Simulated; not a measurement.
Reactions of `[SiH3][GeH]([Cl])[BH]Cl`.

Computed with an electronic-structure code on PBE0-D4/def2-TZVP structures; ΔE is electronic, products minus reactants. CCSD(T)/CBS adds triple-zeta CCSD(T) − MP2 to the extrapolated MP2 energy (def2 sets, frozen cores). This one scheme is used for every species. Functionals use def2-TZVPP. def2 core potentials past Kr. For Ge, Se, Te outer-core shells are correlated without core-valence functions, which leaves a few kJ/mol of doubt a bond. Scalar relativity is left out up to krypton. One conformer a species, not always the lowest.

| reaction | MP2/CBS(def2) (kJ/mol) | ωB97X-V (kJ/mol) | ωB97M-V (kJ/mol) | CCSD(T)/CBS(def2) (kJ/mol) |
| --- | --- | --- | --- | --- |
| `[SiH3][GeH]([Cl])[BH]Cl` + `CC[SiH2]C` → `C[CH2][GeH]([SiH3])[Cl]` + `C[SiH2]BCl` | 17 | 14 | 18 | 15 |
| `[SiH3][GeH]([Cl])[BH]Cl` + `C[CH2][ZnH]` → `Cl[BH][ZnH]` + `C[CH2][GeH]([SiH3])[Cl]` | -2 | -7 | -7 | -5 |
| `[SiH3][GeH]([Cl])[BH]Cl` + CH₃SH → `CSBCl` + `[SiH3][GeH2][Cl]` | -96 | -94 | -95 | -90 |
| `[SiH3][GeH]([Cl])[BH]Cl` + `CC[SiH3]` → `[SiH3]BCl` + `C[CH2][GeH]([SiH3])[Cl]` | 17 | 13 | 17 | 14 |
| `[SiH3][GeH]([Cl])[BH]Cl` + `CN[SiH3]` → `[SiH3]NCBCl` + `[SiH3][GeH2][Cl]` | -1 | -7 | -8 | -1 |
| `[SiH3][GeH]([Cl])[BH]Cl` + `CCNC` → `CCN(C)BCl` + `[SiH3][GeH2][Cl]` | -158 | -155 | -157 | -153 |
| `[SiH3][GeH]([Cl])[BH]Cl` + H₂Te → `ClB[TeH]` + `[SiH3][GeH2][Cl]` | -73 | -61 | -61 | -65 |
| `[SiH3][GeH]([Cl])[BH]Cl` + H₂S → `SBCl` + `[SiH3][GeH2][Cl]` | -88 | -88 | -89 | -83 |
| `[SiH3][GeH]([Cl])[BH]Cl` + `[SiH3][SeH]` → `[SiH3][Se]BCl` + `[SiH3][GeH2][Cl]` | -84 | -76 | -76 | -77 |
| `[SiH3][GeH]([Cl])[BH]Cl` + `C[Si](F)(F)F` → `[CH3][GeH]([SiH3])[Cl]` + `F[Si](F)(F)BCl` | 50 | 43 | 49 | 48 |

Largest T1 diagnostic: 0.015, for `Cl[BH][ZnH]`.

Wall-clock times of runs on species here (3 to 15 atoms): PBE0-D4/def2-TZVPP single point (24 runs), 0.25 to 20 s each on 2 to 4 threads, plus one NVIDIA H100 GPU for 2 of the runs; PBE0-D4/def2-TZVP vibrational analysis (19 runs), 1.5 s to 3.4 min each on 2 to 4 threads. They ran on various AMD EPYC, Arm Neoverse and Intel Xeon processors (where recorded). Some hosts and some GPUs were shared with other jobs. The program was a development build.
